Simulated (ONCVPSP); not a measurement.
**Scattering properties, ONCV potential for Tm (Z = 69)**

* Element: thulium
* Generator: ONCVPSP 4.0.1
* Type: optimised norm-conserving Vanderbilt (ONCV)
* Functional: PBE
* Relativity: scalar-relativistic
* Frozen core: [Kr] 4d10
* Valence charge: 23
* Reference configuration: 4f13 5s2 5p6 6s2
* Partial waves: 5s+6s: rc 2.15 bohr, ncon 5, nbas 8, qcut 6.2 1/bohr, 2 projectors; 5p: rc 2.40 bohr, ncon 5, nbas 9, qcut 6.1 1/bohr, 2 projectors, debl 1.1 Ha; d scattering state at 0.34 Ha: rc 2.60 bohr, ncon 5, nbas 9, qcut 4 1/bohr, 1 projector; 4f: rc 0.65 bohr, ncon 4, nbas 8, qcut 17.2 1/bohr, 2 projectors, debl 2.4 Ha
* Local potential: polynomial inside 0.50 bohr (lpopt 5, dvloc0 6 Ha)
* Core correction: none

In the d channel the program set the typed energies aside and used 0.050 Ha.

The phase is arctan(r·R′/R) of the radial function R(r), unwrapped; energies in Ha, scanned from -3 to 5 Ha. A pole is an energy at which the radial function vanishes at the test radius. The pseudo phase is shifted by a multiple of π to meet the all-electron one at the reference energy, and phase errors are pseudo minus all-electron; the curves can meet again beyond the range given. Levels narrower than the energy grid can be missing from the lists of poles.

A narrow feature of the pseudo curve, probably an extra level, lies near 0.60 Ha in the s channel; the grid steps over it, so the window and error are not given (n/a).

```
channel  radius (bohr)  reference energy (Ha)  poles, all-electron  poles, pseudo  unbroken range about the reference energy with phases within 0.05 rad  phase error 1 Ha above the reference energy (rad)
      s           2.18                  -0.14          -1.80, 3.48    -1.80, 3.54                                                                    n/a                                                n/a
      p           2.43                  -0.99          -0.80, 3.26    -0.80, 3.20                                                              below 4.5                                             -0.000
      d           2.64                   0.05           0.53, 3.87     0.53, 4.10                                                              below 1.4                                             +0.010
      f           0.66                  -0.11                 none           none                                                        the whole range                                             +0.000
```

Note: ghosts flagged at negative energy: s at -1198.7 eV, p at -557.0 eV, d at -178.9 eV; GHOST(+) flagged for s at 18.7 eV. A true bound ghost makes a file unfit for plane-wave use.

Phases in the d channel:

```csv
E (Ha),all-electron,pseudo
-2.98,1.385,1.385
-2.54,1.366,1.366
-2.10,1.340,1.340
-1.66,1.300,1.301
-1.22,1.234,1.234
-0.78,1.086,1.087
-0.34,0.465,0.467
0.10,-1.198,-1.198
0.54,-1.576,-1.574
0.98,-1.774,-1.766
1.42,-2.145,-2.094
1.86,-3.696,-3.483
2.30,-4.387,-4.333
2.74,-4.556,-4.528
3.18,-4.635,-4.614
3.62,-4.688,-4.668
4.06,-4.731,-4.709
4.50,-4.775,-4.747
4.94,-4.832,-4.788
```

The ONCVPSP run behind this took 6.8 s on one thread (processor not recorded).
